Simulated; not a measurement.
Reactions of C2H3ClSe, SMILES `C=C(Cl)[SeH]`.

Computed with an electronic-structure code on PBE0-D4/def2-TZVP structures; ΔE is electronic, products minus reactants. CBS: MP2 limit from def2 TZ/QZ plus the TZ coupled-cluster correction, frozen cores. This one scheme is used for every species. Functionals use def2-TZVPP. B3LYP here is the variant with VWN-RPA as its local correlation; programs differ in this. Elements past krypton have def2 core potentials. For Ge, Se, Sn outer-core shells are correlated without core-valence functions, which leaves a few kJ/mol of doubt a bond. Scalar relativity is left out up to krypton. Each species was taken in one conformer, which may not be the lowest.

| reaction | ωB97X-V (eV) | B3LYP-D4 (eV) |
| --- | --- | --- |
| `C=C(Cl)[SeH]` + `N=C=CF` → `N=C=C(F)[SeH]` + `C=CCl` | -0.11 | -0.12 |
| `C=C(Cl)[SeH]` + `O=[CH][GeH3]` → `O=[CH][GeH2][SeH]` + `C=CCl` | -1.11 | -1.13 |
| `C=C(Cl)[SeH]` + `C[O][SnH]([Cl])[Cl]` → `C[O][Sn]([Cl])([Cl])[SeH]` + `C=CCl` | -1.25 | -1.31 |
| `C=C(Cl)[SeH]` + `[Cl][GeH]([Cl])[Cl]` → `[Cl][Ge]([Cl])([Cl])[SeH]` + `C=CCl` | -1.06 | -1.12 |
| `C=C(Cl)[SeH]` + NH₃ → `C=C(N)Cl` + H₂Se | -0.13 | -0.10 |
| `C=C(Cl)[SeH]` + GeH₄ → `C=[C]([GeH3])[SeH]` + HCl | -0.50 | -0.49 |
| `C=C(Cl)[SeH]` + `C[O][GeH]([F])[F]` → `C[O][Ge]([F])([F])[SeH]` + `C=CCl` | -1.05 | -1.06 |
| `C=C(Cl)[SeH]` + `[OH][Al]([F])[F]` → `[OH][Al]([F])[SeH]` + `C=C(F)Cl` | 0.83 | 0.91 |

(1) Give the CCSD(T)/CBS values in the same order. (Best estimate.)

Largest T1 diagnostic: 0.014, for `O=[CH][GeH3]`.

## Answers

(1) The calculation gave: -0.07, -1.12, -1.32, -1.08, 0.00, -0.60, -1.04, 1.01 eV.

Wall-clock times of runs on species here (2 to 10 atoms): PBE0-D4/def2-TZVPP single point (21 runs), 0.2 to 7 s each on 2 to 4 threads, plus one NVIDIA H100 GPU for 2 of the runs; PBE0-D4/def2-TZVP vibrational analysis (16 runs), 1.5 s to 3.4 min each on 2 to 4 threads. They ran on various AMD EPYC, Arm Neoverse and Intel Xeon processors (where recorded). Some hosts and some GPUs were shared, and the program was a development build.
